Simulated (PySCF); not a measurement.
Species: 2,3,4-trimethyl-2-pentene, C8H16.
SMILES with atom numbers: `[CH3:1][C:2]([CH3:3])=[C:4]([CH3:5])[CH:6]([CH3:7])[CH3:8]` (hydrogens: H9, H10, H11 on C1; H12, H13, H14 on C3; H15, H16, H17 on C5; H18 on C6; H19, H20, H21 on C7; H22, H23, H24 on C8)

Computed by this run: PBE0-D3(BJ)/def2-SVP geometry optimisation, gas phase (PySCF 2.14.0); density fitting, grid level 2; the optimiser is geomeTRIC in internal coordinates, started from a GFN2-xTB structure.

Geometry at step 5:
```
atom  x, y, z in Å
C1      2.4564   -1.0187   -0.0686
C2      1.3180   -0.0362    0.0703
C3      1.7642    1.3190    0.5521
C4      0.0429   -0.3746   -0.2084
C5     -0.3028   -1.7629   -0.6976
C6     -1.1365    0.5664   -0.0430
C7     -1.7543    0.9368   -1.3973
C8     -2.1895   -0.0078    0.9087
H9      2.9294   -0.9374   -1.0618
H10     3.2428   -0.8089    0.6715
H11     2.1457   -2.0620    0.0701
H12     1.0205    2.1112    0.4091
H13     2.6817    1.6276    0.0276
H14     2.0183    1.2821    1.6248
H15    -1.2307   -1.7589   -1.2851
H16    -0.4684   -2.4553    0.1445
H17     0.4794   -2.1970   -1.3329
H18    -0.7744    1.4975    0.4097
H19    -2.6006    1.6273   -1.2615
H20    -1.0132    1.4214   -2.0487
H21    -2.1381    0.0516   -1.9248
H22    -3.0086    0.7132    1.0528
H23    -1.7499   -0.2258    1.8933
H24    -2.6338   -0.9370    0.5225
```

**Question.** Give the atomic forces at this geometry.

**Answer.** 
| atom | Fx (eV/Å) | Fy (eV/Å) | Fz (eV/Å) |
| --- | --- | --- | --- |
| C1 | -0.124 | 0.053 | 0.041 |
| C2 | 0.148 | 0.050 | 0.071 |
| C3 | -0.072 | -0.103 | -0.052 |
| C4 | -0.073 | -0.116 | -0.062 |
| C5 | -0.014 | 0.111 | 0.066 |
| C6 | -0.031 | -0.112 | -0.158 |
| C7 | 0.036 | 0.010 | 0.165 |
| C8 | 0.080 | 0.084 | -0.027 |
| H9 | 0.043 | -0.001 | -0.046 |
| H10 | 0.026 | 0.020 | 0.035 |
| H11 | 0.002 | -0.017 | -0.014 |
| H12 | -0.027 | 0.025 | 0.006 |
| H13 | 0.040 | 0.014 | -0.040 |
| H14 | 0.026 | 0.020 | 0.043 |
| H15 | -0.041 | -0.007 | -0.029 |
| H16 | -0.001 | -0.049 | 0.025 |
| H17 | 0.020 | 0.001 | -0.015 |
| H18 | 0.026 | 0.069 | 0.050 |
| H19 | -0.015 | 0.038 | -0.012 |
| H20 | 0.019 | 0.017 | -0.030 |
| H21 | -0.024 | -0.043 | -0.034 |
| H22 | -0.029 | 0.003 | 0.019 |
| H23 | -0.008 | -0.025 | 0.026 |
| H24 | -0.011 | -0.042 | -0.029 |

The largest, 0.20 eV/Å, acts on C6; the rms over all components is 0.056 eV/Å. The forces sum to zero within rounding, as they must for an isolated molecule in no field.

**Question.** Give the force on C6 in Eh/bohr and in nN.

**Answer.** 0.196 eV/Å ÷ 51.422 = 0.00381 Eh/bohr, and 0.196 eV/Å × 1.602 = 0.31 nN.

**Question.** How far is this geometry from the end of the optimisation?

**Answer.** 0.020 eV above it, and 0.219 Å rms away after alignment. The bonds farthest from their final lengths, with half the difference of the two atoms' forces along the bond (positive lengthens):

| bond | now (Å) | final (Å) | force along bond (eV/Å) |
| --- | --- | --- | --- |
| C1–C2 | 1.510 | 1.504 | -0.10 |
| C4–C5 | 1.512 | 1.506 | -0.13 |
| C6–C7 | 1.534 | 1.530 | -0.14 |
| C1–H10 | 1.100 | 1.104 | +0.05 |
| C2=C4 | 1.348 | 1.352 | +0.14 |
| C5–H15 | 1.098 | 1.101 | +0.04 |

The angle farthest from its final value is C2–C4–C5, 120.9° against 122.8°.

The cost below is that of the whole optimisation. On one thread of an Intel Xeon Platinum 8375C at 2.90 GHz (shared host), this took 10 min wall and 0.95 GiB of memory at its peak.
